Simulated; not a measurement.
Species: Al9+. Configuration: [He] 2s2. Calculated with a radial shooting solver on a logarithmic mesh with Libxc functionals: non-relativistic Kohn-Sham, BP86, spin-unpolarised, spherical densities, point nucleus.

Normalised radial functions P(r) = r R(r), r in bohr:

| r | 1s | 2s |
|---|---|---|
| 0.003852 | 0.3342 | 0.1051 |
| 0.004668 | 0.4007 | 0.1260 |
| 0.005701 | 0.4829 | 0.1518 |
| 0.006908 | 0.5760 | 0.1810 |
| 0.00837 | 0.6847 | 0.2151 |
| 0.01022 | 0.8164 | 0.2563 |
| 0.01239 | 0.9618 | 0.3017 |
| 0.01501 | 1.1263 | 0.3528 |
| 0.01833 | 1.3176 | 0.4117 |
| 0.02221 | 1.5181 | 0.4728 |
| 0.02691 | 1.7308 | 0.5363 |
| 0.03261 | 1.9482 | 0.5991 |
| 0.03983 | 2.1679 | 0.6583 |
| 0.04826 | 2.3566 | 0.7022 |
| 0.05848 | 2.5046 | 0.7239 |
| 0.07142 | 2.5925 | 0.7107 |
| 0.08654 | 2.5911 | 0.6505 |
| 0.1049 | 2.4889 | 0.5306 |
| 0.1281 | 2.2681 | 0.3318 |
| 0.1552 | 1.9553 | 0.0673 |
| 0.188 | 1.5718 | -0.2599 |
| 0.2297 | 1.1444 | -0.6395 |
| 0.2783 | 0.7607 | -0.9960 |
| 0.3372 | 0.4478 | -1.2871 |
| 0.4118 | 0.2203 | -1.4547 |
| 0.499 | 0.0928 | -1.4412 |
| 0.6046 | 0.0314 | -1.2568 |
| 0.7385 | 0.0077 | -0.9385 |
| 0.8948 | 0.0014 | -0.6020 |
| 1.084 | 0.0002 | -0.3202 |
| 1.324 | 0.0000 | -0.1313 |
| 1.605 | 0.0000 | -0.0427 |

1s: eigenvalue -1876.7 eV, 0 radial nodes, <r> = 0.120 bohr, 90 % of the charge inside 0.213 bohr. 2s: eigenvalue -377.80 eV, 1 radial node at r = 0.162 bohr, <r> = 0.523 bohr, 90 % of the charge inside 0.799 bohr.

The run behind this took 0.02 s on one thread (processor not recorded).
